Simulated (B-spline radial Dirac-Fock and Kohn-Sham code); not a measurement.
These are calculated numbers from an atomic code on a B-spline grid; the model is Dirac-Fock orbitals of the configuration average with a finite nucleus.

**Question.** This computed X-ray form factor belongs to an atom or ion in its tabulated ground configuration. Which?

```
sin θ/λ (Å⁻¹)      f₀
         0.08  25.978
         0.09  25.972
         0.17  25.900
         0.97  22.992
         1.18  21.721
         1.43  20.056
         2.57  12.475
         3.12   9.774
         4.61   6.025
```

**Answer.** At⁵⁹⁺, with 26 electrons in [Ar] 3d8. f₀ tends to the number of electrons as s goes to zero, which the first rows give only roughly, and the rate of fall reflects the nuclear charge, 85.

**Question.** This computed X-ray form factor belongs to an atom or ion in its tabulated ground configuration. Which?

| sin θ/λ (Å⁻¹) | f₀ |
| --- | --- |
| 0.15 | 93.121 |
| 0.35 | 74.402 |
| 0.5 | 62.596 |
| 0.6 | 56.449 |
| 1.2 | 35.446 |
| 1.8 | 24.297 |
| 3 | 13.899 |
| 4 | 10.717 |
| 5 | 8.056 |

**Answer.** Lr, with 103 electrons in [Rn] 5f14 7s2 7p1. f₀ tends to the number of electrons as s goes to zero, which the first rows give only roughly, and the rate of fall reflects the nuclear charge, 103.

**Question.** This computed X-ray form factor belongs to an atom or ion in its tabulated ground configuration. Which?

```csv
sin θ/λ (Å⁻¹),f₀
0.1,85.867
0.25,76.669
0.3,72.889
0.45,61.960
0.5,58.742
0.6,53.071
2,19.304
2.5,15.241
6,5.573
```

**Answer.** Bk⁹⁺, with 88 electrons in [Xe] 4f14 5d10 5f6 6s2 6p2. f₀ tends to the number of electrons as s goes to zero, which the first rows give only roughly, and the rate of fall reflects the nuclear charge, 97.
